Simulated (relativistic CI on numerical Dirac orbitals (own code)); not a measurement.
**One change at a time: Rf²³⁺**

Base calculation: Dirac-Coulomb-Breit CI, orbitals from a KLI potential per configuration, a model potential for QED, unscaled Slater integrals.

Configurations in the expansion (outside the closed core [Xe] 4f14): 5d10 5f 6s2, 5d10 5f2 6s, 5d10 5f 6s 6p, 5d10 6s2 6p, 5d10 5f 6s 6d, 5d10 6s 6p2, 5d10 6s2 5g, 5d9 5f2 6s2, 5d10 5f2 6d, 5d10 5f 6s 6f, 5d10 6s2 6d, 5d10 5f3, 5d9 5f4. Double excitations out of closed p, d and f shells are left out; levels of such configurations are missing from the list, as are those of other unlisted configurations, and high levels can miss mixing partners.

The lowest level and the first level of each name with at least 55 % of one term (blank where a level has no safe partner in the second run):

| Level | Base (cm⁻¹) | Shift (cm⁻¹) |
| --- | --- | --- |
| 5d10 5f 6s2 2F°_5/2 | 0.0 | 0.0 |
| 5d10 5f 6s2 2F°_7/2 | 37526.5 | +47.3 |
| 5d10 5f2 6s 4H_7/2 | 44350.2 | -1301.2 |
| 5d10 5f2 6s 4H_9/2 | 52428.9 | -1204.9 |
| 5d10 5f2 6s 4F_3/2 | 58562.2 | -815.1 |
| 5d10 5f2 6s 4F_5/2 | 64934.0 | -758.3 |
| 5d10 5f2 6s 4H_11/2 | 81602.6 | -1339.6 |
| 5d10 5f2 6s 4F_7/2 | 87181.9 | -1028.1 |
| 5d10 5f2 6s 2H_9/2 | 94917.2 | -1016.4 |
| 5d10 5f2 6s 4P_1/2 | 99975.3 | -292.1 |
| 5d10 5f2 6s 4H_13/2 | 102780.2 | -1265.2 |
| 5d10 5f2 6s 4P_3/2 | 114201.6 | -733.6 |
| 5d10 5f3 4I°_9/2 | 117328.2 | -1851.2 |
| 5d10 5f2 6s 2I_13/2 | 134559.3 | -1041.9 |
| 5d10 5f2 6s 2P_1/2 | 135278.6 | -463.7 |
| 5d10 5f2 6s 2F_7/2 | 139230.6 | -974.6 |
| 5d10 5f3 4I°_11/2 | 147416.0 | -1855.8 |
| 5d10 5f2 6s 2P_3/2 | 163075.5 | -473.7 |
| 5d10 5f3 4I°_13/2 | 166238.3 | -1857.5 |
| 5d10 5f3 4F°_5/2 | 170216.3 | -1862.8 |
| 5d10 5f3 4G°_7/2 | 180991.0 | -1943.8 |
| 5d10 5f3 2K°_13/2 | 192709.5 | -1857.5 |

At this charge transitions that keep the count of f electrons are usually good to a few per cent. Terms inside the open d or f shell come out 10 to 20 % too wide with unscaled integrals. Levels that differ in their count of f electrons can be misplaced by several ten thousand cm⁻¹, since the correlation energy of f electrons is missing or only estimated; rates across such gaps can be off by orders of magnitude.

Problem. One thing was changed in a second run, which moved the levels as shown. Which?
A. configuration mixing switched off
B. one mean potential for all configurations
C. P86 correlation estimate
D. QED terms removed
E. Breit term removed

Solution. A. Configuration mixing switched off. Without mixing, levels that were pushed by configurations of the same parity and J return to their single-configuration places.

LS names give the leading component of a level, which can be under half, so a name can repeat, a term be missing and a line seem to break the LS rules.

Timing: two timed runs behind this took 1.3 s of wall time each, on one thread of Intel Xeon 6975P-C (Granite Rapids). The hosts were shared with other jobs, which can slow a run.
